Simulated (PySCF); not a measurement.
**Orbital energies, ionisation energy and electron affinity**

Compound: CoI(CO)4, C₄CoIO₄ (singlet state).
Geometry (PBE0-D3(BJ)/def2-SVP, Å), atoms numbered from 1 in this order:
```xyz
10
C4CoIO4 angstrom
Co     0.0175   -0.0024    0.0905
I      0.0744    0.0291    2.6868
C     -0.0112   -0.0222   -1.6663
O     -0.0248   -0.0402   -2.8031
C      1.8243   -0.0255    0.1940
O      2.9590   -0.0438    0.2613
C     -0.8815    1.5622    0.2363
O     -1.4508    2.5408    0.3375
C     -0.9015   -1.5526    0.2709
O     -1.4809   -2.5221    0.3966
```

Level: B3LYP/def2-SVPD (PySCF). Frontier orbitals with their largest atomic shares (Löwdin; up to four atoms above 4 %):

```csv
orbital,ε (eV),main atoms
HOMO−3,-8.12,"Co1 55 %, I2 13 %, C9 7 %, O10 6 %"
HOMO−2,-8.10,"Co1 54 %, I2 14 %, C5 7 %, C7 6 %"
HOMO−1,-6.91,?
HOMO,-6.90,?
LUMO,-3.13,"Co1 43 %, I2 33 %, C3 6 %"
LUMO+1,-1.94,"C3 29 %, O4 22 %, Co1 18 %, C5 12 %"
LUMO+2,-1.93,"C3 30 %, O4 22 %, Co1 18 %, C9 10 %"
```

Problem. What vertical ionisation energy does ΔSCF give, and how far is −ε(HOMO) from it?

Solution. ΔSCF: 8.78 eV (847 kJ/mol; threshold wavelength 141 nm); ⟨S²⟩ of the doublet left behind is 0.768, against 0.75 for a pure doublet. −ε(HOMO) is 6.90 eV, 1.88 eV below it. In exact Kohn–Sham theory the two would be equal; B3LYP (global hybrid, 20 % exact exchange) falls short of its own ΔSCF value by 21 %. Holes in the HOMO−1 and HOMO−2 were tried too where these lie within 1.2 eV of the HOMO; the lowest converged state counts.

Problem. On which atoms does the HOMO lie?

Solution. HOMO: I2 74 %, Co1 13 %, C9 4 %; HOMO−1: I2 74 %, Co1 13 %. These 2 orbitals lie within 0.02 eV of one another. The HOMO−2 lies 1.20 eV lower.

Problem. And the vertical electron affinity, the fundamental gap, Mulliken's electronegativity and the hardness (with the factor ½)?

Solution. EA = 1.81 eV by ΔSCF (−ε(LUMO) = 3.13 eV). IE − EA = 6.97 eV against an orbital gap of 3.77 eV; (IE + EA)/2 = 5.29 eV; (IE − EA)/2 = 3.48 eV.

Problem. The lowest singlet excitation (vertical TDDFT, same level) lies at 2.36 eV. How far is it below IE − EA?

Solution. IE − EA = 6.97 eV, so by 4.61 eV.

Problem. What total energies stand behind the ΔSCF value?

Solution. E(N) = -2133.52726 Eh and E(N − 1) = -2133.20459 Eh at the same geometry, 0.32267 Eh apart. With one more electron, E(N + 1) = -2133.59371 Eh.

Problem. Shift the occupied levels rigidly so that −ε(HOMO) equals the ΔSCF value. What binding energies result?

Solution. The shift is +1.88 eV: HOMO 8.78, HOMO−1 8.79, HOMO−2 9.98, HOMO−3 10.00 eV. A rigid shift is only a rough guide to the deeper ionisations.

Geometry: PBE0-D3(BJ)/def2-SVP; no solvent, vibrations or thermal averaging. Atoms past krypton carry effective core potentials; spin–orbit coupling is left out.

These values come from a run that also computed excited states and ΔSCF ions. Time: 7.5 min (with the writing of density and orbital grids); peak memory 1.3 GiB. Hardware: Arm Neoverse V1, one thread, no GPU, on a shared host.
